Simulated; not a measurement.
C2H10Al2, singlet, at a GFN2-xTB geometry (such geometries of metal compounds can be far from the true shape); PBE0/STO-3G run with an electronic-structure code.

The input:
Input:
```yaml
crystal:
  periodic: [false, false, false]
  atoms:
    - {symbol: Al, position_ang: [1.28736537, -0.01642584, 0.22825477]}
    - {symbol: Al, position_ang: [-1.29083694, 0.01525372, 0.20781473]}
    - {symbol: C, position_ang: [0.02296813, 1.65687461, -0.32912975]}
    - {symbol: H, position_ang: [0.89539828, 2.29703449, -0.10511443]}
    - {symbol: H, position_ang: [-0.83691170, 2.31832018, -0.11884823]}
    - {symbol: H, position_ang: [0.03035899, 1.54625732, -1.43281829]}
    - {symbol: H, position_ang: [1.69750573, -0.02562045, 1.72313156]}
    - {symbol: H, position_ang: [2.40877121, -0.02718069, -0.84858799]}
    - {symbol: C, position_ang: [-0.01765425, -1.65508046, -0.33835543]}
    - {symbol: H, position_ang: [-0.89351296, -2.29639794, -0.13170284]}
    - {symbol: H, position_ang: [0.83879701, -2.31768363, -0.11796905]}
    - {symbol: H, position_ang: [-0.00747711, -1.53853160, -1.44141118]}
    - {symbol: H, position_ang: [-1.72472561, 0.01643009, 1.69600003]}
    - {symbol: H, position_ang: [-2.39495672, 0.03184494, -0.88667205]}
basis:
  gaussian:
    orbitals: STO-3G
hamiltonian:
  xc: pbe0
```

What the program printed (banner, timings and long lists left out):

```
Functional definition: PBE0
471 factors; integrals over basis functions are off by at most 7.1e-5 eV
mean field evaluation 1: about -15235.0301 eV, gradient 2.5e1 eV
mean field evaluation 2: about -15236.3792 eV, gradient 1.6e1 eV
mean field evaluation 4: about -15237.2007 eV, gradient 4.2e-1 eV
mean field evaluation 8: about -15237.1406 eV, gradient 3.3e-4 eV
mean field -15237.14055387 eV, -559.9545872497 hartree, gradient 6.7e-5 eV, S^2 0.000000; 0 other end points of the search recorded, 0 dependent functions left out
reference -15237.14057243 eV, -559.9545879321 hartree; 24, 24 occupied and 14, 14 virtual orbitals, 471 factors
Total energy: -15237.14057243 eV, -559.9545879321 hartree
```
